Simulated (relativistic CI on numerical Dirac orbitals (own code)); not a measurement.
# Bh⁸⁸⁺: q coefficients and field-shift factors

Computed by Dirac-Coulomb-Breit CI, KLI orbitals optimised for each configuration, derivatives by finite differences, unscaled Slater integrals, QED left out (own radial code, finite nucleus).

CI space (outside the closed core [Ne]): 3s2 3p6 3d, 3s2 3p5 3d2, 3s 3p6 3d2, 3s2 3p6 4s, 3s2 3p6 4p, 3p6 3d3, 3p5 3d4. Double excitations out of closed p, d and f shells are left out; levels of such configurations are missing from the list, as are those of other unlisted configurations, and high levels can miss mixing partners.

With x = (α/α₀)² − 1 an excitation energy changes as ω = ω₀ + qx; K = 2q/ω₀ is the relative enhancement. Terms are leading LS components, so labels can repeat. The field-shift factor is F = δν/δ⟨r²⟩ for the transition from the lowest level.

Lowest level 3s2 3p6 3d 2D_3/2.

```csv
Level,ω₀ (cm⁻¹),q (cm⁻¹),F (GHz/fm²)
3s2 3p5 3d2 4D°_3/2,3385881,433400,505
3s2 3p6 3d 2D_5/2,3424302,3.59e+06,667
3s2 3p5 3d2 4D°_1/2,3456335,459400,512
3s2 3p5 3d2 4F°_5/2,3474186,421700,508
3s2 3p5 3d2 2G°_7/2,3480045,397600,505
3s2 3p5 3d2 2P°_3/2,3827543,472000,524
3s2 3p5 3d2 4D°_5/2,6723257,4.004e+06,1170
3s2 3p5 3d2 4G°_9/2,6756804,3.967e+06,1170
3s2 3p5 3d2 4F°_7/2,6817059,3.989e+06,1170
3s2 3p5 3d2 4D°_3/2,6882094,4.011e+06,1170
3s2 3p5 3d2 2H°_11/2,6885619,3.939e+06,1170
3s2 3p5 3d2 4P°_5/2,6895457,3.997e+06,1170
3s2 3p5 3d2 2G°_7/2,6919037,3.975e+06,1170
3s2 3p5 3d2 2S°_1/2,7024905,4.016e+06,1180
3s2 3p5 3d2 2G°_7/2,7071645,3.993e+06,1180
3s2 3p5 3d2 4D°_5/2,7099507,4.016e+06,1190
3s2 3p5 3d2 2G°_9/2,7123988,3.976e+06,1180
3s2 3p5 3d2 4S°_3/2,7157477,4.036e+06,1190
3s2 3p5 3d2 2D°_3/2,7393563,4.05e+06,1150
3s2 3p5 3d2 2F°_5/2,7455443,4.017e+06,1190
3s2 3p5 3d2 2P°_1/2,7525120,4.028e+06,1170
3s2 3p5 3d2 4G°_11/2,10161461,7.534e+06,1830
3s2 3p5 3d2 2D°_5/2,10287089,7.574e+06,1840
```

At this charge energies of transitions that change n are usually good to better than 1 %, and those within a shell (Δn = 0) to a few per cent.

(1) Which transition from the lowest level has the largest |K|?

Results:

(1) 3s2 3p6 3d 2D_5/2 at 3424302 cm⁻¹, K = 2.1.
